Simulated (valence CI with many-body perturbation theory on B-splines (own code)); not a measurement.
E1 transitions of Hs LXXVI

Method: relativistic CI+MBPT: five valence electrons over a frozen Dirac-Fock core [Ar] 3d10, radial functions for each j: 11 s, 11 p, 10 d, 8 f, 5 g, 2 h, with the one-electron correlation potential Σ1 (screened to all orders), the two-electron term Σ2, the three-electron term Σ3, Breit, model QED; selected single and double excitations, second order for the rest, scaled by the run's own slope (own B-spline code, finite nucleus).

No measured spectrum was set against this ion. As an estimate, large intervals hold to a few tenths of a per cent, small ones and those within an open d or f shell to about a per cent. Among the levels kept, up to 2200 cm⁻¹ of a level comes from second order outside the variational space, and about a tenth of that is noise between levels of different J, which matters for small intervals.

Lines 51 to 100 of 578 in falling wavelength, among levels below 2049.9 eV, chosen from the strongest by gf and those to the six lowest levels. Wavelengths and rates use the calculated energies. Electric multipoles are in the length gauge with retardation, E1 and E2 with the static RPA response of the core. Weak lines are less certain than strong ones. Lines between different terms over intervals too small for the method are left out, as are lines whose strength nearly cancels. Where a level lies close to another of its J and parity, the split of strength between their lines is uncertain. The highest levels of a list are the least certain.

Levels are named by their leading jj configuration (3d3/2^4 stands for four electrons in 3d with j = 3/2), which in mixed levels can hold well under half, so a name can repeat and another be missing. Letters in brackets count levels of one name in rising energy.

```csv
λ vac (Å),Upper,Lower,A (s⁻¹),S (a.u.) with core polarisation,S without
60.99,(4s 4p1/2^2 4d3/2 4f5/2) J=7/2,(4s^2 4p1/2 4d3/2 4f5/2) J=9/2,8.71e+10,7.80e-02,8.18e-02
60.76,(4s 4p1/2^2 4p3/2 4f5/2) J=7/2 [b],(4s^2 4p1/2 4d3/2 4d5/2) J=7/2 [b],2.70e+10,2.39e-02,2.51e-02
60.55,(4s 4p1/2 4p3/2^2 4d3/2) J=7/2 [d],(4s^2 4p3/2^2 4d3/2) J=7/2,3.70e+10,3.24e-02,3.40e-02
60.24,(4s 4p1/2^2 4d3/2 4f7/2) J=11/2,(4s^2 4p1/2 4d3/2 4f7/2) J=11/2,5.19e+10,6.72e-02,7.05e-02
60.20,(4s 4p1/2^2 4d3/2^2) J=5/2,(4s^2 4p1/2 4d3/2^2) J=5/2,5.97e+10,3.86e-02,4.05e-02
60.09,(4s 4p1/2^2 4d3/2 4f7/2) J=7/2 [b],(4s^2 4p1/2 4d3/2 4f7/2) J=5/2 [a],3.09e+10,2.65e-02,2.77e-02
59.91,(4s 4p1/2^2 4d3/2 4f5/2) J=5/2 [b],(4s^2 4p1/2 4d3/2 4f5/2) J=7/2 [a],6.67e+10,4.25e-02,4.46e-02
59.61,(4s 4p1/2^2 4p3/2 4d5/2) J=3/2 [b],(4s^2 4p1/2 4p3/2 4d5/2) J=3/2 [b],6.03e+10,2.52e-02,2.64e-02
59.41,(4s 4p1/2^2 4d5/2^2) J=3/2,(4s^2 4p1/2 4d5/2^2) J=5/2,9.49e+10,3.93e-02,4.12e-02
59.35,(4s 4p1/2^2 4d3/2 4f7/2) J=5/2 [b],(4s^2 4p1/2 4d3/2 4f7/2) J=3/2,3.79e+10,2.35e-02,2.46e-02
59.33,(4s 4p1/2^2 4d3/2 4f7/2) J=9/2 [b],(4s^2 4p1/2 4d3/2 4f7/2) J=11/2,8.34e+10,8.59e-02,9.01e-02
59.18,(4s 4p1/2^2 4p3/2 4d5/2) J=3/2 [a],(4s^2 4p1/2 4p3/2 4d5/2) J=5/2 [a],7.78e+10,3.18e-02,3.34e-02
58.58,(4s 4p1/2^2 4p3/2 4f7/2) J=5/2 [b],(4s^2 4p1/2 4p3/2 4f7/2) J=3/2,7.34e+10,4.37e-02,4.58e-02
58.52,(4s 4p1/2^2 4d5/2^2) J=7/2,(4s^2 4p1/2 4d5/2^2) J=9/2,9.42e+10,7.45e-02,7.82e-02
58.51,(4s 4p1/2^2 4d3/2 4d5/2) J=7/2 [b],(4s^2 4p1/2 4d3/2 4d5/2) J=9/2,7.85e+10,6.21e-02,6.51e-02
58.33,(4s 4p1/2^2 4p3/2 4d5/2) J=7/2 [a],(4s^2 4p1/2 4p3/2 4d5/2) J=9/2,3.56e+10,2.79e-02,2.93e-02
58.28,(4s 4p1/2^2 4d3/2 4f7/2) J=7/2 [b],(4s^2 4p1/2 4d3/2 4f7/2) J=9/2 [a],3.86e+10,3.02e-02,3.17e-02
58.26,(4s 4p1/2^2 4d3/2 4f5/2) J=9/2,(4s^2 4p1/2 4d3/2 4f5/2) J=9/2,6.00e+10,5.86e-02,6.14e-02
58.04,(4s 4p1/2^2 4p3/2 4f7/2) J=5/2 [b],(4s^2 4p1/2 4p3/2 4f7/2) J=5/2 [b],6.53e+10,3.78e-02,3.96e-02
57.78,(4s 4p1/2^2 4d5/2^2) J=7/2,(4s^2 4p1/2 4d5/2^2) J=7/2,3.37e+10,2.57e-02,2.69e-02
57.40,(4s 4p1/2^2 4p3/2 4f7/2) J=7/2 [b],(4s^2 4p1/2 4p3/2 4f7/2) J=9/2 [b],7.78e+10,5.81e-02,6.09e-02
57.36,(4s 4p1/2^2 4p3/2^2) J=5/2,(4s^2 4p1/2^2 4f5/2) J=5/2,2.05e+09,1.14e-03,1.20e-03
57.32,(4s 4p1/2^2 4p3/2 4f5/2) J=7/2 [b],(4s^2 4p1/2 4p3/2 4f5/2) J=9/2,1.00e+11,7.45e-02,7.81e-02
57.23,(4s 4p1/2^2 4p3/2 4d5/2) J=5/2 [b],(4s^2 4p1/2 4p3/2 4d5/2) J=7/2 [b],1.04e+11,5.80e-02,6.08e-02
57.03,(4s 4p1/2^2 4p3/2 4f7/2) J=7/2 [b],(4s^2 4p1/2 4p3/2 4f7/2) J=7/2 [b],4.57e+10,3.35e-02,3.51e-02
56.92,(4s 4p1/2 4p3/2^3) J=3/2 [b],(4s^2 4p3/2^3) J=3/2,6.09e+10,2.22e-02,2.33e-02
56.90,(4p1/2^2 4p3/2^3) J=3/2,(4s 4p1/2 4p3/2^3) J=5/2,1.00e+11,3.65e-02,3.83e-02
56.74,(4s 4p1/2^2 4p3/2 4f7/2) J=9/2 [b],(4s^2 4p1/2 4p3/2 4f7/2) J=11/2,1.04e+11,9.33e-02,9.78e-02
56.48,(4s 4p1/2^2 4p3/2^2) J=3/2,(4s^2 4p1/2 4p3/2^2) J=5/2,1.13e+11,4.01e-02,4.21e-02
56.43,(4s 4p1/2^2 4d3/2 4d5/2) J=5/2 [b],(4s^2 4p1/2 4d3/2 4d5/2) J=7/2 [a],5.18e+10,2.75e-02,2.89e-02
56.11,(4s 4p1/2^2 4p3/2 4f5/2) J=5/2 [b],(4s^2 4p1/2 4p3/2 4f5/2) J=7/2 [a],6.44e+10,3.37e-02,3.53e-02
56.02,(4s 4p1/2^2 4p3/2 4f7/2) J=7/2 [b],(4s^2 4p1/2 4p3/2 4f7/2) J=5/2 [a],3.44e+10,2.39e-02,2.49e-02
55.54,(4s 4p1/2^2 4p3/2 4d5/2) J=7/2 [b],(4s^2 4p1/2 4p3/2 4d5/2) J=9/2,7.50e+10,5.07e-02,5.32e-02
55.44,(4s 4p1/2^2 4p3/2 4d3/2) J=5/2 [b],(4s^2 4p1/2 4p3/2 4d3/2) J=7/2,1.13e+11,5.70e-02,5.98e-02
54.97,(4s 4p1/2^2 4p3/2 4f7/2) J=9/2 [b],(4s^2 4p1/2 4p3/2 4f7/2) J=9/2 [a],3.66e+10,3.00e-02,3.14e-02
54.13,(4s 4p1/2^2 4p3/2^2) J=3/2,(4s^2 4p1/2 4p3/2^2) J=3/2,4.02e+10,1.26e-02,1.32e-02
53.18,(4s 4p1/2^2 4p3/2 4d5/2) J=7/2 [b],(4s^2 4p1/2 4p3/2 4d5/2) J=7/2 [a],3.55e+10,2.11e-02,2.21e-02
50.85,(4s 4p1/2^2 4p3/2^2) J=3/2,(4s^2 4p1/2^2 4f5/2) J=5/2,6.05e+09,1.57e-03,1.65e-03
47.88,(4s 4p1/2^2 4d3/2 4f7/2) J=9/2 [a],(4s 4p1/2^2 4p3/2 4f7/2) J=7/2 [b],3.72e+10,2.02e-02,2.10e-02
45.82,(4s^2 4p1/2 4p3/2 4d3/2) J=5/2 [a],(4s^2 4p1/2 4p3/2^2) J=5/2,4.08e+10,1.16e-02,1.21e-02
45.61,(4s 4p1/2^2 4d3/2 4f7/2) J=9/2 [b],(4s 4p1/2^2 4p3/2 4f7/2) J=9/2 [b],5.09e+10,2.39e-02,2.49e-02
45.50,(4s^2 4p1/2 4p3/2 4d3/2) J=3/2 [a],(4s^2 4p1/2 4p3/2^2) J=5/2,4.14e+10,7.70e-03,8.02e-03
44.29,(4s^2 4p1/2 4p3/2 4d3/2) J=7/2,(4s^2 4p1/2 4p3/2^2) J=5/2,1.42e+10,4.88e-03,5.08e-03
44.08,(4s 4p1/2^2 4d3/2 4f5/2) J=7/2,(4s 4p1/2^2 4d3/2 4d5/2) J=7/2 [b],5.04e+10,1.70e-02,1.77e-02
44.07,(4s^2 4p1/2 4d3/2 4f7/2) J=11/2,(4s^2 4p1/2 4p3/2 4f7/2) J=11/2,5.66e+10,2.87e-02,2.98e-02
43.96,(4s^2 4p1/2 4p3/2 4d3/2) J=3/2 [a],(4s^2 4p1/2 4p3/2^2) J=3/2,2.48e+10,4.16e-03,4.32e-03
43.96,(4s^2 4p1/2 4p3/2 4d3/2) J=1/2 [a],(4s^2 4p1/2 4p3/2^2) J=3/2,2.97e+10,2.49e-03,2.59e-03
43.87,(4s^2 4p1/2^2 4d3/2) J=3/2,(4s^2 4p1/2^2 4p3/2) J=3/2,7.08e+10,1.18e-02,1.23e-02
43.45,(4s 4p1/2^2 4d3/2 4d5/2) J=7/2 [b],(4s 4p1/2^2 4p3/2 4d5/2) J=7/2 [a],5.65e+10,1.83e-02,1.90e-02
43.35,(4s^2 4p1/2 4d3/2 4d5/2) J=9/2,(4s^2 4p1/2 4p3/2 4d5/2) J=9/2,7.16e+10,2.88e-02,2.99e-02
```

Time and hardware: the calculation behind this took 9.1 min (wall time) on one thread of Arm Neoverse N1. The host was shared with other jobs.
